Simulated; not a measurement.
Saddle point of C₂H₈BFO, singlet (C₂H₆BF ([CH3][B]([CH3])[F]) + H₂O → C₂H₇BO ([CH3][B]([CH3])[OH]) + HF; bonds formed: B1–O6, F2–H5; bonds broken: B1–F2, H5–O6), PBE0-D4/def2-TZVP structure:

B1  (0.025, 0.032, -0.142)
F2  (-0.875, 0.888, -1.332)
C3  (1.116, 1.026, 0.392)
C4  (-1.003, -0.701, 0.798)
H5  (-0.271, 0.059, -1.802)
O6  (0.504, -0.791, -1.336)
H7  (1.696, 1.483, -0.413)
H8  (1.819, 0.494, 1.042)
H9  (0.670, 1.826, 0.988)
H10  (-1.515, 0.009, 1.452)
H11  (-0.482, -1.409, 1.452)
H12  (-1.774, -1.255, 0.252)
H13  (0.090, -1.660, -1.351)
(Å)

Energies are electronic, without zero-point energy. Barriers and step energies count from the start structure reached by relaxing down the imaginary mode; all methods use the PBE0-D4 structures, on which another method's saddle can fall below an end. Computed with an electronic-structure code (basis: def2-TZVPP, with def2-QZVPP for the basis limit); correlated methods freeze the cores. B3LYP uses VWN-RPA correlation. Extrapolation: Hartree–Fock as exp(−7.88 √X), correlation as X^−2.97.

| method | barrier (eV) | step energy (eV) |
| --- | --- | --- |
| SPW92 | ? | -0.016 |
| PBE-D4 | 0.686 | -0.101 |
| BLYP-D4 | 0.795 | -0.144 |
| r2SCAN-D4 | 0.792 | -0.020 |
| B97M-V | 0.950 | -0.030 |
| PBE0-D4 | 0.802 | -0.088 |
| B3LYP-D4 | ? | -0.131 |
| r2SCAN0-D4 | ? | -0.033 |
| BHLYP-D4 | 1.012 | -0.104 |
| CAM-B3LYP-D4 | 0.857 | -0.099 |
| wB97X-V | 0.866 | -0.040 |
| wB97M-V | 0.867 | -0.021 |
| B2PLYP | 0.884 | -0.115 |
| PBE-QIDH | 0.865 | -0.062 |
| RPA on PBE | 0.871 | -0.007 |
| HF | 1.321 | -0.157 |
| MP2 | 0.845 | -0.057 |
| CCSD | 0.969 | -0.056 |
| CCSD(T) | 0.898 | -0.040 |

(1) Fill in the withheld barriers. (To be estimated.)

T1 diagnostic: at most 0.012.

Answers

(1) By the calculation: B3LYP-D4 0.872; SPW92 0.483; r2SCAN0-D4 0.866 eV. Each is the energy of the saddle less that of the start structure, by the same method.

For comparison, the barrier by CCSD(T) at an estimated basis limit (MP2 extrapolated from triple and quadruple zeta, plus CCSD(T) − MP2 in triple zeta) is 0.908 eV.

The step is the kind of ligand exchange by which a precursor binds to a hydroxyl group, or is hydrolysed, in atomic layer deposition of oxides.

Labels in which every atom is bracketed show which atoms are joined, not bond orders.

For scale, one of the runs: CCSD(T)/def2-TZVPP, 267 basis functions, launched by `dft run in.yaml --threads 8 --pin off --events-out ev --progress --plain --max-ram 19148MiB`. Hardware: 8 CPU threads of a Oxide Virtual Turin-like, shared host. Wall time 61 s; peak host memory 7.4 GiB.
